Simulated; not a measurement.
Reactions of BFH₄O₂Si (`O[SiH2]B(O)F`).

Computed with an electronic-structure code on PBE0-D4/def2-TZVP structures; ΔE is electronic, products minus reactants. CBS: MP2 limit from def2 TZ/QZ plus the TZ coupled-cluster correction, frozen cores. This one scheme is used for every species. Functionals use def2-TZVPP. B3LYP here is the variant with VWN-RPA as its local correlation; programs differ in this. For Br outer-core shells are correlated without core-valence functions, which leaves a few kJ/mol of doubt a bond. Scalar relativity is left out up to krypton. Each species was taken in one conformer, which may not be the lowest.

```
                                                         reaction  ωB97X-V (kJ/mol)  ωB97M-V (kJ/mol)  B3LYP-D4 (kJ/mol)  CCSD(T)/CBS(def2) (kJ/mol)
                      `O[SiH2]B(O)F` + CH₄ → `CB(F)[SiH2]O` + H₂O               150               151                153                         146
                `O[SiH2]B(O)F` + `CNC` → `CN(C)B(O)F` + `O[SiH3]`              -124              -129               -127                        -128
  `O[SiH2]B(O)F` + `C[Si](O)(F)F` → `O[SiH2]C[Si](O)(F)F` + `OBF`               -45               -51                -46                         -49
`O[SiH2]B(O)F` + `OC([SiH3])Cl` → `OB(O)F` + `O[SiH2]C([SiH3])Cl`              -235              -245               -236                        -247
                     `O[SiH2]B(O)F` + HBr → `O[SiH2]B(F)Br` + H₂O                62                62                 62                          53
```

Largest T1 diagnostic: 0.013, for `O[SiH2]B(O)F`.

Wall-clock times of runs on species here (2 to 13 atoms): PBE0-D4/def2-TZVPP single point (15 runs), 0.2 to 15 s each on 2 to 4 threads, plus one NVIDIA H100 GPU for 2 of the runs; PBE0-D4/def2-TZVP vibrational analysis (12 runs), 0.8 s to 2.4 min each on 2 to 4 threads, plus one NVIDIA H100 GPU for one of the runs. They ran on various AMD EPYC, Arm Neoverse and Intel Xeon processors (where recorded). Some hosts and some GPUs were shared, and the program was a development build.
